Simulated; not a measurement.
Q: Charge is removed step by step from the 3d5/2 level of the arsenic ion As8+, starting from [Ar] 3d(3/2: 4, 5/2: 3). Level of theory: Dirac Kohn-Sham, PBE, spin-unpolarised, spherical densities, finite nucleus; Fermi nuclear charge, rms radius 4.0968 fm (a radial shooting solver on a logarithmic mesh with Libxc functionals). At the starting occupation the eigenvalue is -200.49 eV. Estimate the energy to remove one whole electron from this level, the eigenvalue at the end, and how far E(n) bends from a straight line.

A: Delta-SCF 217.89 eV; final eigenvalue -235.59 eV; the deviation from the straight line is -4.387 eV at 0.5 electron removed, the largest on the grid computed. Slater's transition state (half an electron removed) gives 217.81 eV. Integrating minus the eigenvalue over the occupation (Janak's theorem) gives 217.89 eV. The mean slope of the eigenvalue, de/dn, is 35.1 eV per electron. Ionisation energy of As8+ in the NIST Atomic Spectra Database: 213 eV (theoretical).

Beside tabulated values, note that spin-unpolarised runs miss the spin-polarisation part of the exchange energy of open shells.

Time and hardware: 9 timed runs behind this took 0.05 to 0.06 s of wall time each (median 0.05 s), on one thread (processor not recorded).
